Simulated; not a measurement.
Gas-phase electronic energies from the program, PBE0-D4/def2-TZVP geometries. CCSD(T)/CBS adds triple-zeta CCSD(T) − MP2 to the extrapolated MP2 energy (def2 sets, frozen cores). This one scheme is used for every species. Functionals use def2-TZVPP. Scalar relativity is left out up to krypton. Each species was taken in one conformer, which may not be the lowest.

Consider the formal exchange of groups at a C–Si bond: `BCC[SiH3]` + `[ZnH2]` → `BC[CH2][ZnH]` + SiH₄.

`BCC[SiH3]`:

Z-matrix (Å, degrees):
```
C
C 1 1.560
B 1 1.545 2 95.8
H 1 1.092 2 109.5 3 -120.1
H 1 1.092 2 109.5 3 120.1
Si 2 1.878 1 110.9 3 179.9
H 2 1.096 1 111.3 3 59.4
H 2 1.096 1 111.3 3 -59.6
H 3 1.198 1 120.3 2 86.0
H 3 1.198 1 120.3 2 -86.1
H 6 1.487 2 109.5 1 -59.5
H 6 1.489 2 111.2 1 -179.9
H 6 1.487 2 109.5 1 59.7
```

`[ZnH2]`:

Cartesian coordinates in Å:
```
Zn 0.000 0.000 0.000
H -0.221 -0.572 1.418
H 0.221 0.572 -1.418
```

`BC[CH2][ZnH]`:

Cartesian coordinates in Å:
```
B 0.815 -1.310 0.380
C -0.572 -0.738 0.023
C -0.803 0.770 0.139
Zn 0.648 1.867 -0.591
H 0.973 -2.467 0.647
H 1.794 -0.609 0.304
H -0.580 -1.044 -1.048
H -1.393 -1.326 0.452
H -1.752 1.061 -0.325
H -0.901 1.041 1.197
H 1.770 2.754 -1.178
```

SiH₄:

Cartesian coordinates in Å:
```
Si 0.000 0.000 0.000
H 0.441 -1.343 0.453
H -1.283 -0.123 -0.737
H 1.031 0.584 -0.894
H -0.190 0.882 1.179
```

```tsv
level	ΔE (kJ/mol)
PBE0-D4	18.2
ωB97X-V	17.0
HF/def2-TZVPP	21.5
CCSD/def2-TZVPP	16.0
HF/def2-QZVPP	21.4
MP2/def2-QZVPP	14.3
SCS-MP2/def2-QZVPP	14.6
CCSD/CBS(def2)	15.5
```

Problem. What does CCSD(T)/CBS give? (Estimate.)

Solution. Computed: +15.0 kJ/mol. The listed levels differ from it by 3.2, 2.0, 6.5, 1.0, 6.4, -0.7, -0.4, 0.5 kJ/mol.

Largest T1 diagnostic among the species: 0.016.

In def2-TZVPP, CCSD(T) changes the Hartree–Fock value by −6.0 kJ/mol (the triples alone add −0.5 kJ/mol) and MP2 by −6.9 kJ/mol. From PBE to PBE0 (25 % exact exchange), in def2-TZVPP and without D4, ΔE moves by +3.2 kJ/mol. The D4 term adds +3.4 kJ/mol with B3LYP and +1.9 kJ/mol with PBE0; it sums over pairs of atoms, weighted by their polarisabilities, and B3LYP, whose exchange is more repulsive, gets the larger term.

B3LYP here is the variant with VWN-RPA as its local correlation; programs differ in this.

Wall-clock times of runs on species here (3 to 13 atoms): PBE0-D4/def2-TZVPP single point (4 runs), 0.45 to 2.7 s each on 2 to 4 threads; wB97X-V/def2-TZVPP single point (4 runs), 1.9 to 11 s each on 2 to 4 threads; PBE0-D4/def2-TZVP vibrational analysis (2 runs), 9 s each on 2 threads; PBE0-D4/def2-TZVP relaxation (4 runs), 2 to 39 s each on 2 to 4 threads; MP2/def2-QZVPP single point, 20 s on 4 threads; CCSD(T)/def2-TZVPP single point (2 runs), 1 s to 2 min each on 2 to 4 threads. They ran on AMD EPYC 7B13 or Arm Neoverse V2 (where recorded). Some hosts were shared with other jobs. The program was a development build.
